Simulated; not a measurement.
Computed with an electronic-structure code on PBE0-D4/def2-TZVP structures; ΔE is electronic, products minus reactants. CCSD(T)/CBS adds triple-zeta CCSD(T) − MP2 to the extrapolated MP2 energy (def2 sets, frozen cores). Functionals use def2-TZVPP. B3LYP here is the variant with VWN-RPA as its local correlation; programs differ in this. One conformer a species, not always the lowest.

Reaction (substitution at a C–C bond): `CCCCCCCS` + `O[SiH3]` → `[SiH3]OCCS` + `CCCCC`

```
    level  ΔE (kJ/mol)
  PBE0-D4         38.4
   B2PLYP         32.3
    B3LYP         25.6
CAM-B3LYP         27.7
```

**Question.** What does CCSD(T)/CBS give? (Best estimate.)

**Answer.** The calculation gave: +42.2 kJ/mol. The listed levels differ from it by -3.8, -9.9, -16.6, -14.5 kJ/mol.

Largest T1 diagnostic among the species: 0.011.

In def2-TZVPP, CCSD(T) changes the Hartree–Fock value by +19.1 kJ/mol (the triples alone add +1.8 kJ/mol) and MP2 changes it by +25.3 kJ/mol. At CCSD(T), def2-SVP lies −10.6 kJ/mol from the extrapolated value and def2-TZVPP −1.9 kJ/mol.

CCSD(T)/CBS has its own doubt, a few kJ/mol and more with outer-core shells, so smaller differences from it don't rank the levels.

Wall-clock times of runs on species here: PBE0-D4/def2-TZVP vibrational analysis (2 runs), 22 s to 4.7 min each. They ran on 2 to 4 threads (processor not recorded). Development build of the program.
